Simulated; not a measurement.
Results of a calculation; reference values are marked as such.
Species: the seaborgium ion Sg2+. Configuration: [Rn] 5f14 6d3 7f1 (not the ground configuration). Level of theory: Dirac Kohn-Sham, BLYP, spin-unpolarised, spherical densities, finite nucleus; open shells are shared between the two j in proportion to 2j + 1; Fermi nuclear charge, rms radius 5.97 fm (estimated from 0.836 A^(1/3) + 0.57 fm) (a radial shooting solver on a logarithmic mesh with Libxc functionals).

Unscreened Slater integrals over Kohn-Sham orbitals (cm^-1). Large and small components are both included.

| integral | value |
|---|---|
| F0(7f7/2,7f7/2) | 21254 |
| F2(7f7/2,7f7/2) | 11167 |
| F4(7f7/2,7f7/2) | 7821.8 |
| F6(7f7/2,7f7/2) | 6034.3 |
| F0(7f7/2,7f5/2) | 21266 |
| F2(7f7/2,7f5/2) | 11203 |
| F4(7f7/2,7f5/2) | 7852.9 |
| G2(7f7/2,7f5/2) | 11200 |
| G4(7f7/2,7f5/2) | 7851.7 |
| G6(7f7/2,7f5/2) | 6059.3 |
| F0(7f7/2,6d5/2) | 29638 |
| F2(7f7/2,6d5/2) | 5780.0 |
| F4(7f7/2,6d5/2) | 2930.2 |
| G1(7f7/2,6d5/2) | 4430.7 |
| G3(7f7/2,6d5/2) | 2808.3 |
| G5(7f7/2,6d5/2) | 2014.8 |
| F0(7f7/2,6d3/2) | 29736 |
| F2(7f7/2,6d3/2) | 5460.3 |
| G3(7f7/2,6d3/2) | 2490.7 |
| G5(7f7/2,6d3/2) | 1789.8 |
| F0(7f5/2,7f5/2) | 21280 |
| F2(7f5/2,7f5/2) | 11241 |
| F4(7f5/2,7f5/2) | 7886.2 |
| F0(7f5/2,6d5/2) | 29606 |
| F2(7f5/2,6d5/2) | 5774.3 |
| F4(7f5/2,6d5/2) | 2941.5 |
| G1(7f5/2,6d5/2) | 4534.8 |
| G3(7f5/2,6d5/2) | 2862.4 |
| G5(7f5/2,6d5/2) | 2049.5 |
| F0(7f5/2,6d3/2) | 29705 |
| F2(7f5/2,6d3/2) | 5461.8 |
| G1(7f5/2,6d3/2) | 4038.1 |
| G3(7f5/2,6d3/2) | 2554.2 |
| F0(6d5/2,6d5/2) | 96840 |
| F2(6d5/2,6d5/2) | 51849 |
| F4(6d5/2,6d5/2) | 34650 |
| F0(6d5/2,6d3/2) | 99403 |
| F2(6d5/2,6d3/2) | 53049 |
| G2(6d5/2,6d3/2) | 52850 |
| G4(6d5/2,6d3/2) | 35338 |
| F0(6d3/2,6d3/2) | 102240 |
| F2(6d3/2,6d3/2) | 54677 |

The calculation behind this needed 0.28 s of wall time on one thread (processor not recorded).
